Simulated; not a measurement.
A set of 12 reactions (redistribution), with CCSD(T)/CBS values in kJ/mol:

```json
{"reaction": "`N[Si@H](Cl)[Si@@H](N)F` + `N[Si@H](F)N[Si@H](N)F` → `N[Si@H](F)N[Si@@H](N)Cl` + `N[Si@H](F)[Si@@H](N)F`", "ΔE": "15.3"}
{"reaction": "`[F][Al]([SH])[Br]` + `CN(C)[SiH]` → `C[N](C)[Al]([SH])[Br]` + `F[SiH]`", "ΔE": "63.3"}
{"reaction": "`BOCBS` + `O[SiH2][CH2][GeH3]` → `O[SiH2]CBS` + `BO[CH2][GeH3]`", "ΔE": "4.9"}
{"reaction": "`CO[SiH2]S[SiH2]Cl` + `O[SiH](O)C[SiH](F)F` → `O[SiH](O)C[SiH2]Cl` + `CO[SiH2]S[SiH](F)F`", "ΔE": "0.5"}
{"reaction": "`[OH][Zr]([Cl])([Cl])[Cl]` + `C[SiH](O)O` → `[OH][Zr]([OH])([Cl])[Cl]` + `C[SiH](O)Cl`", "ΔE": "28.1"}
{"reaction": "`C=CS[SiH2]N` + `C#C[SiH3]` → `C#C[SiH2]N` + `C=CS[SiH3]`", "ΔE": "8.2"}
{"reaction": "`FB(F)[SeH]` + `OC(F)B(F)F` → `FB(F)B(F)F` + `OC(F)[SeH]`", "ΔE": "104.0"}
{"reaction": "`[OH][Zr]([Cl])([Cl])[Cl]` + `[OH][Ti]([OH])([OH])[F]` → `[F][Zr]([Cl])([Cl])[Cl]` + `[OH][Ti]([OH])([OH])[OH]`", "ΔE": "13.9"}
{"reaction": "`[OH][Zr]([OH])([OH])[Cl]` + `FB(F)c1ccccc1` → `[OH][Zr]([OH])([Cl])[c]1ccccc1` + `OB(F)F`", "ΔE": "59.9"}
{"reaction": "`CS[SiH2][AlH][NH2]` + `ClBBr` → `CS[SiH2]BCl` + `[NH2][AlH][Br]`", "ΔE": "-66.9"}
{"reaction": "`CN[SiH2]Cl` + `CO[SiH2]SC` → `CN[SiH](Cl)OC` + `CS[SiH3]`", "ΔE": "-7.6"}
{"reaction": "`[CH3][Sn]([CH3])([CH3])[Cl]` + `F[SiH](Cl)[GeH3]` → `[CH3][SnH]([CH3])[CH3]` + `F[Si](Cl)(Cl)[GeH3]`", "ΔE": "13.9"}
```

Program: an electronic-structure code. Geometries: PBE0-D4/def2-TZVP. ΔE: electronic, gas phase. CCSD(T)/CBS adds triple-zeta CCSD(T) − MP2 to the extrapolated MP2 energy (def2 sets, frozen cores). This one scheme is used for every species. DFT in def2-TZVPP. Elements past krypton have def2 core potentials. For Br, Ge, Se, Sn, Ti, Zr outer-core shells are correlated without core-valence functions, which leaves a few kJ/mol of doubt a bond. Scalar relativity is left out up to krypton. One conformer a species, not always the lowest.

Task: Give the mean, mean absolute and largest difference (level minus CCSD(T)/CBS, kJ/mol) for: r2SCAN-D4, ωB97X-V, ωB97M-V, B2PLYP, r2SCAN, PBE0, HF/def2-TZVPP, MP2/def2-TZVPP, CCSD(T)/def2-TZVPP, HF/def2-QZVPP, MP2/def2-QZVPP, SCS-MP2/def2-QZVPP, MP2/CBS(def2), CCSD/CBS(def2). (Estimate.)

Result: the program gave:
```
             level  mean  mean absolute  largest
         r2SCAN-D4   0.9            2.2      6.2
           ωB97X-V  -0.4            2.7     10.9
           ωB97M-V  -0.7            2.6      6.6
            B2PLYP   0.4            1.3      4.5
            r2SCAN   1.0            2.4      7.3
              PBE0   0.7            2.4      8.5
     HF/def2-TZVPP   0.1            7.2    -18.7
    MP2/def2-TZVPP  -0.1            2.1     -7.4
CCSD(T)/def2-TZVPP  -0.5            1.7     -5.3
     HF/def2-QZVPP   0.1            7.3    -19.1
    MP2/def2-QZVPP   0.1            1.4     -4.2
SCS-MP2/def2-QZVPP  -0.3            1.2     -2.5
     MP2/CBS(def2)   0.4            1.3      3.5
    CCSD/CBS(def2)  -0.1            1.7     -4.0
```

The largest T1 diagnostic in the set is 0.024, for `[OH][Ti]([OH])([OH])[OH]` (customary mark 0.02).

CCSD(T)/CBS is a level of theory with its own doubt, and the functionals carry their triple-zeta basis error, so these figures describe this set and don't rank the functionals.

Wall-clock times of runs on species here (3 to 17 atoms): PBE0-D4/def2-TZVPP single point (47 runs), 0.4 to 30 s each on 2 to 4 threads, plus one NVIDIA H100 GPU for 14 of the runs; wB97X-V/def2-TZVPP single point (47 runs), 1.1 to 28 s each on 2 to 4 threads, plus one NVIDIA H100 GPU for 14 of the runs; wB97M-V/def2-TZVPP single point (47 runs), 1.6 to 44 s each on 2 to 4 threads, plus one NVIDIA H100 GPU for 14 of the runs; MP2/def2-QZVPP single point (44 runs), 3.6 to 69 s each on 2 to 4 threads, plus one NVIDIA H100 GPU for 14 of the runs; CCSD(T)/def2-TZVPP single point (47 runs), 0.75 s to 6.7 min each on 2 to 4 threads, plus one NVIDIA H100 GPU for 15 of the runs; PBE0-D4/def2-TZVP vibrational analysis (30 runs), 3.7 s to 5.5 min each on 2 to 4 threads, plus one NVIDIA H100 GPU for 3 of the runs. They ran on various AMD EPYC, Arm Neoverse and Intel Xeon processors (where recorded). Some hosts and some GPUs were shared, so the times are rough. The program was a development build.
